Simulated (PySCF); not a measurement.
HCl3Ge, charge -1, doublet, geometry from GFN2-xTB (a state made from the parent by changing its charge; the spin is typed, not shown lowest).

PySCF was given this input:
```python
from pyscf import gto, scf, dft

mol = gto.Mole()
mol.atom = '''
    Ge    0.18961606    0.14465705    0.11687467
    Cl   -0.81013033    2.36575078   -0.06066118
    Cl    2.01410151   -1.47877166    0.11574629
    Cl   -1.55983724   -1.16332174   -0.38022513
    H    -0.01799083    0.06879887    1.78739072
'''
mol.basis = '3-21g'
mol.charge = -1
mol.spin = 1
mol.verbose = 5
mol.build()

mf = dft.UKS(mol)
mf.xc = 'pbe'
mf.kernel()
mo_i, mo_e, stable_i, stable_e = mf.stability(internal=True, external=False, return_status=True, nroots=6, tol=1e-6)
print('internally stable:', stable_i, ' externally stable:', stable_e)
if not stable_i:
    umf = mf.copy()
    umf.scf_summary = {}
    umf.kernel(umf.make_rdm1(mo_i, mf.mo_occ))
```

Problem. Estimate the HOMO energy that PySCF with PBE/3-21G returns for this input.

Solution. -0.60 eV

Problem. Give the number of basis functions at the level PBE/3-21G.

Solution. 63

Problem. What is the computed total energy (PBE/3-21G)?

Solution. -93628.3251 eV

Problem. Give the nuclear repulsion energy at the level PBE/3-21G.

Solution. 499.7486 Eh

Problem. Estimate the <S^2> that PBE/3-21G returns for this input.

Solution. 0.751

These values belong to the state on which the SCF converged, which isn't shown to be the lowest.
